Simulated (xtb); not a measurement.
The xtb input for methyltrichlorosilane in an excited triplet state (its ground state is a closed-shell singlet), at a fixed geometry not relaxed for the triplet. Electronic smearing spreads one electron evenly over two nearly degenerate orbitals, so this isn't a pure triplet configuration:
```
$ xtb mol.xyz --gfn 2 --uhf 2 --gbsa acetonitrile --json

# file mol.xyz
8

C     -1.04170000    -0.20300000     0.03620000
Si     0.82190000     0.16020000    -0.02860000
Cl     1.70540000    -1.00140000    -1.42920000
Cl     1.13270000     2.10330000    -0.49670000
Cl     1.66510000    -0.22430000     1.76940000
H     -1.23160000    -1.24300000     0.28650000
H     -1.53670000     0.41110000     0.78330000
H     -1.51520000    -0.00290000    -0.92090000
```

**Question.** What total energy does xtb with GFN2-xTB with GBSA(acetonitrile) give?

**Answer.** -18.9171 Eh

**Question.** What partial charges in atom order does GFN2-xTB with GBSA(acetonitrile) give?

**Answer.** C1 -0.14, Si2 0.38, Cl3 -0.18, Cl4 -0.18, Cl5 -0.18, H6 0.10, H7 0.10, H8 0.10

**Question.** Predict the dipole moment from GFN2-xTB with GBSA(acetonitrile).

**Answer.** 2.63 D
